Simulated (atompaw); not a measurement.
# Building the PAW (atompaw) potential for thallium (Tl) (PBE, scalar-relativistic).

Input for atompaw 4.2.0.5:

```
Tl 81
GGA-PBE scalarrelativistic loggrid 2001 logderivrange -9 5 351
6 6 5 4 0 0
6 0 1.5
6 1 0
0 0 0
c
c
c
c
c
v
c
c
c
v
v
c
c
v
c
2
2.10 1.65 1.80 1.30
y
-1.2
n
n
y
-0.2
n
custom polynom vanderbiltortho besselshape
bessel
2.10
2.10
1.60
2.10
2.10
2.10
PWSCFOUT
UPFDX 0.0125d0 UPFXMIN -7.d0 UPFZMESH 81.d0
END
```

Command:

```bash
atompaw < Tl.input > Tl.log
```

Output (summary file):

```
Completed calculations for Tl (AE)

 Exchange-correlation type: GGA, Perdew-Burke-Ernzerhof

 Radial integration grid is logarithmic
 r0 =   8.4913029E-05 h =   6.8779554E-03   n =      2001 rmax =   8.0000000E+01

 Scalar relativistic calculation

 AEatom converged in  34 iterations
   nz     =  81.00
   delta  =       2.980597857910E-15

 All Electron Orbital energies:
  n  l      occupancy      energy
  1  0      2.0000000E+00 -6.2952552E+03
  2  0      2.0000000E+00 -1.1215929E+03
  3  0      2.0000000E+00 -2.6841296E+02
  4  0      2.0000000E+00 -6.0620935E+01
  5  0      2.0000000E+00 -1.0544923E+01
  6  0      1.5000000E+00 -1.5259014E+00
  2  1      6.0000000E+00 -9.6459187E+02
  3  1      6.0000000E+00 -2.2323705E+02
  4  1      6.0000000E+00 -4.5816448E+01
  5  1      6.0000000E+00 -6.5107563E+00
  6  1      0.0000000E+00 -8.8276286E-01
  3  2      1.0000000E+01 -1.7649295E+02
  4  2      1.0000000E+01 -2.8479914E+01
  5  2      1.0000000E+01 -2.0471518E+00
  4  3      1.4000000E+01 -9.2968862E+00

 Total energy
   Total                    :   -40490.83223155296582

 ---
 Completed calculations for Tl (SC)

 Exchange-correlation type: GGA, Perdew-Burke-Ernzerhof

 Radial integration grid is logarithmic
 r0 =   8.4913029E-05 h =   6.8779554E-03   n =      2001 rmax =   8.0000000E+01

 Scalar relativistic calculation

 SCatom converged in   4 iterations
   nz     =  81.00
   delta  =       1.280211616311E-14

 Valence Electron Orbital energies:
  n  l      occupancy      energy
   6  0      1.5000000E+00 -1.5259014E+00
   5  1      6.0000000E+00 -6.5107563E+00
   6  1      0.0000000E+00 -8.8276286E-01
   5  2      1.0000000E+01 -2.0471518E+00

 Total energy
   Total                    :   -40490.83223151496350
   Valence                  :     -986.53789189116196

 PAW parameters:
       lmax =            2
         rc =    2.1033870886342023
        irc =         1472
   rc_shape =    1.6533598986229177
    rc_vloc =    1.8080109746880402
    rc_core =    1.3085838304434236
   Vloc: truncated form - Vps(r)=A.sin(qr)/r for r<rc
   Projector type: polynomial pseudization + Vanderbilt ortho.
   Bessel compensation charge shape zeroed at   1.6534E+00

 Number of basis functions     6
 No.   n  nodes  l      Energy         Cp coeff         Occ
  1    6    5    0   -0.1525901E+01  0.6578389E+04  0.1500000E+01
  2  999    6    0   -0.1200000E+01  0.2863211E+04  0.0000000E+00
  3    5    3    1   -0.6510756E+01 -0.2242517E+00  0.6000000E+01
  4    6    4    1   -0.8827629E+00  0.8488222E+01  0.0000000E+00
  5    5    2    2   -0.2047152E+01  0.2628136E+02  0.1000000E+02
  6  999    3    2   -0.2000000E+00  0.1889354E+02  0.0000000E+00

 Eigenvalues of overlap operator (in the basis of projectors):
    1        7.66488292E-01
    2        7.72873086E-01
    3        1.97324512E+00
    4        6.20211497E+01
    5        9.26157630E+01
    6        1.87556536E+03

 Orbital leakage outside PAW augmentation regions
   orb  is_core?  %out_of_sphere
   1 0    T           0.00
   2 0    T           0.00
   3 0    T           0.00
   4 0    T           0.00
   5 0    T           0.09
   6 0    F          57.78
   2 1    T           0.00
   3 1    T           0.00
   4 1    T           0.00
   5 1    F           0.66
   6 1    F          83.04
   3 2    T           0.00
   4 2    T           0.00
   5 2    F           9.84
   4 3    T           0.00

 Summary of PAW energies
   Total valence energy     :   -986.53791744667069
   Smooth energy            :    142.02491312280830
   One center               :  -1128.56283056947905
   Smooth kinetic           :     57.17363663589056
   Vloc energy              :     41.23147721827301
   Smooth exch-corr         :    -20.26804245630299
   One-center xc            :   -735.72710337454123
```

The run took about 11 s on one core of a shared server CPU.
